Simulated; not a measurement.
Species: Ce3+. Configuration: [Xe] 4f1. All-electron calculation, scalar-relativistic Kohn-Sham, r2SCAN, spin-polarised, spherical densities, finite nucleus; open shells are filled with parallel spins first (spin-orbit coupling, left out, can overturn this in heavy ions); meta-GGA in the generalised Kohn-Sham scheme; Fermi nuclear charge, rms radius 4.8771 fm. Program: a radial shooting solver on a logarithmic mesh with Libxc functionals.

Normalised radial functions P(r) = r R(r), r in bohr:

```
   r/bohr * 4d down, o 4f up (the largest magnitude, 1.28, reaches the edge; | marks zero, & curves that meet)
0.0008655                             &
 0.001145                             &
 0.001503                             &
 0.001989                             &
 0.002632                             &
 0.003482                             &
  0.00457                             &
 0.006047                             &
 0.008001                             &
  0.01059                             &
   0.0139                             &
  0.01839                             &
  0.02433                             o*
  0.03193                             o*
  0.04225                             o *
   0.0559                             o   *
  0.07397                             o      *
  0.09709                             |o         *
   0.1285                             | o           *
     0.17                             |  o           *
   0.2249                             |     o    *
   0.2952                             | *       o
   0.3906                 *           |              o
   0.5168     *                       |                  o
   0.6838  *                          |                   o
   0.8975       *                     |                  o
    1.188                 *           |               o
    1.571                        *    |           o
    2.062                            *|      o
    2.729                             *   o
    3.611                             *o
    4.777                             &
```

4d down: eigenvalue -135.22 eV, 1 radial node at r = 0.308 bohr, <r> = 0.744 bohr, 90 % of the charge inside 1.12 bohr. 4f up: eigenvalue -28.421 eV, 0 radial nodes, <r> = 1.05 bohr, 90 % of the charge inside 1.79 bohr.

Cost: the run behind this took 0.24 s of wall time on one thread (processor not recorded).
